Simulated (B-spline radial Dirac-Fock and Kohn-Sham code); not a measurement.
# X-ray scattering factor of Rf⁶⁶⁺

System: rutherfordium as Rf⁶⁶⁺ in the configuration [Kr] 4d2 (predicted ground configuration).

Model: relativistic Hartree-Fock (Dirac-Fock) wave functions, averaged over the configuration. Program: a radial B-spline solver. f₀ is the Fourier transform of the spherical electron density, S the Waller-Hartree incoherent function, and s = sin θ/λ. The electron scattering factor follows from the Mott-Bethe formula f_e = 0.023934 Å⁻¹·(Z − f₀)/s².

```
s (Å⁻¹)      f₀       S  f_e (Å)
      0  38.000   0.000        –
   0.04  37.988   0.012  987.463
   0.05  37.981   0.018  632.043
   0.06  37.972   0.026  438.975
   0.07  37.962   0.036  322.562
   0.09  37.937   0.060  195.203
   0.11  37.906   0.089  130.734
   0.14  37.849   0.143   80.779
   0.18  37.750   0.236   48.939
   0.23  37.594   0.383   30.045
   0.29  37.358   0.603   18.966
   0.37  36.965   0.966   11.720
   0.46  36.421   1.460    7.644
   0.58  35.543   2.238    4.871
   0.74  34.143   3.433    3.053
   0.93  32.223   4.992    1.986
   1.17  29.572   7.025    1.301
   1.48  26.100   9.568    0.851
   1.87  22.139  12.487    0.560
   2.35  18.283  15.590    0.371
   2.97  14.780  18.783    0.242
   3.75  11.652  21.829    0.157
   4.73   8.674  24.881    0.102
```

f₀ starts at the number of electrons, 38, and has fallen to half at s ≈ 2.26 Å⁻¹. The sum of ⟨r²⟩ over the electrons is 1.051 bohr². For an ion f_e diverges as s goes to zero, because of the net charge.

Values without a named source are computed, but for edge energies of neutral atoms, which are taken from tables.
